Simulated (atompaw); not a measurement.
PBE PAW (atompaw) dataset for zirconium, scalar-relativistic all-electron reference.

| Item | Value |
| --- | --- |
| Element | Zr (Z = 40) |
| Generator | atompaw 4.2.0.5 |
| Type | PAW |
| Functional | PBE |
| Relativity | scalar-relativistic |
| Frozen core | [Ar] 3d10 |
| Valence charge | 12 |
| Reference configuration | 4s2 4p6 4d2 5s1 5p0 (charge +1) |
| Partial waves | 4s (bound); 5s (bound); 4p (bound); 5p (bound, empty); 4d (bound); 4d channel at 4.25 Ry |
| Local potential | troulliermartins scheme with l = 3 at 0 Ry, radius 2.10 bohr |
| Core correction | smooth core density matched at 1.80 bohr |
| Augmentation charge | besselshape compensation charge, radius 2.40 bohr; PAW radius 2.60 bohr; waves and projectors: bloechl |

All-electron outer shells of the reference configuration (PBE, scalar-relativistic, ld1.x):

| shell | level (eV) | outermost node (bohr) | outermost maximum (bohr) |
| --- | --- | --- | --- |
| 3d | -181.39 | – | 0.35 |
| 4s | -61.18 | 0.55 | 1.08 |
| 4p | -39.14 | 0.56 | 1.17 |
| 4d | -9.98 | 0.58 | 1.59 |
| 5s | -9.94 | 1.46 | 3.00 |
| 5p | -6.26 | 1.68 | 3.71 |

Calculated quality:

| Quantity | Value |
| --- | --- |
| Cutoffs needed | 45 Ry and 70 Ry (the cutoffs (Ry, on a coarse ladder) from which the occupation-weighted sum of valence levels, in a spherical-Bessel basis at the reference potential, stays within 10 and 1 mRy of its value at 400 Ry) |
| Ghost test | no extra level below or beside the all-electron valence levels (s, p, d, f tested) (spherical-Bessel basis up to 400 Ry, 20 bohr box) |
| Lowest eigenvalue of the overlap operator | 0.29 (s channel) |
| Overlap eigenvalues printed by atompaw (projector basis) | 0.0867, 0.351, 0.375, 1.97, 5.33, 6.9 |
| Share of each valence orbital outside the PAW sphere | 4s 1 %, 5s 76 %, 4p 2 %, 5p 90 %, 4d 26 % |

Generation and tests took about 9.2 s on one core of a shared server CPU.
